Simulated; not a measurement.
Reactions of C$_{3}$H$_{11}$BSi, SMILES `BC[SiH2]CC`.

Program: an electronic-structure code. Geometries: PBE0-D4/def2-TZVP. ΔE: electronic, gas phase. CBS: MP2 limit from def2 TZ/QZ plus the TZ coupled-cluster correction, frozen cores. This one scheme is used for every species. Functionals use def2-TZVPP. def2 core potentials past Kr. For Se, Te outer-core shells are correlated without core-valence functions, which leaves a few kJ/mol of doubt a bond. Scalar relativity is left out up to krypton. Each species was taken in one conformer, which may not be the lowest.

| reaction | CCSD(T)/CBS(def2) (kcal/mol) |
| --- | --- |
| `BC[SiH2]CC` + H–F → `BC[SiH2]F` + `CC` | -33.1 |
| `BC[SiH2]CC` + `C[SiH](S)Cl` → `BS[SiH](C)Cl` + `CC[SiH2]C` | -17.0 |
| `BC[SiH2]CC` + NH₃ → `CC[SiH2]N` + `BC` | -6.5 |
| `BC[SiH2]CC` + `CCO` → `BCC(C)O` + `CC[SiH3]` | 11.0 |
| `BC[SiH2]CC` + `[CH3][AlH][OH]` → `B[O][AlH][CH3]` + `CC[SiH2]C` | -28.5 |
| `BC[SiH2]CC` + `OC(O)F` → `CCOC(O)F` + `BC[SiH3]` | ? |
| `BC[SiH2]CC` + H₂Te → `CC[SiH2][TeH]` + `BC` | ? |
| `BC[SiH2]CC` + `C[SiH](N)Cl` → `BC[SiH](N)Cl` + `CC[SiH2]C` | 1.3 |
| `BC[SiH2]CC` + `CC(=O)O` → `BOC(C)=O` + `CC[SiH2]C` | ? |
| `BC[SiH2]CC` + `FB[SeH]` → `CC[Se]BF` + `BC[SiH3]` | 7.0 |

(1) Fill in the missing values. (Estimate.)

Largest T1 diagnostic: 0.015, for `BOC(C)=O`.

## Answers

(1) The calculation gave: `BC[SiH2]CC` + `OC(O)F` → `CCOC(O)F` + `BC[SiH3]`: +16.7 kcal/mol; `BC[SiH2]CC` + H₂Te → `CC[SiH2][TeH]` + `BC`: -12.3 kcal/mol; `BC[SiH2]CC` + `CC(=O)O` → `BOC(C)=O` + `CC[SiH2]C`: -20.7 kcal/mol.

Wall-clock times of runs on species here (2 to 16 atoms): PBE0-D4/def2-TZVPP single point (26 runs), 0.15 to 4.9 s each on 2 to 4 threads, plus one NVIDIA H100 GPU for one of the runs; PBE0-D4/def2-TZVP vibrational analysis (20 runs), 1.2 s to 2.2 min each on 2 to 4 threads, plus one NVIDIA H100 GPU for one of the runs. They ran on various AMD EPYC, Arm Neoverse and Intel Xeon processors (where recorded). Some hosts and some GPUs were shared with other jobs. The program was a development build.
